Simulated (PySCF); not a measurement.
Lewis adducts of Al(CH3)3. All species are isolated molecules in the gas phase. One relaxed conformer stands for each flexible species; it need not be the lowest. Strings in code marks are SMILES.

The charge on the central atom (meta-Löwdin) from two functionals at the same geometries (PBE0-D3(BJ)/def2-SVP), both in PySCF: PBE-D3(BJ)/def2-TZVP and B3LYP-D3(BJ)/def2-TZVP. B3LYP has the VWN-RPA correlation part, as in Gaussian. 

| species | PBE-D3(BJ)/def2-TZVP (e) | B3LYP-D3(BJ)/def2-TZVP (e) |
|---|---|---|
| adduct with N(CH3)3 ([Al(CH3)3(N(CH3)3)]) | 0.69 | 0.76 |
| adduct with NCH ([Al(CH3)3(NCH)]) | 0.71 | 0.77 |
| adduct with CH3CN ([Al(CH3)3(CH3CN)]) | 0.71 | 0.77 |
| adduct with CH3OH ([Al(CH3)3(CH3OH)]) | 0.77 | 0.83 |

Over these rows, drawn at random from the members with no instability flagged (it was tested for open shells, ions and some series alone), PBE minus B3LYP-D3(BJ): mean -0.06 e, from -0.07 e to -0.06 e.
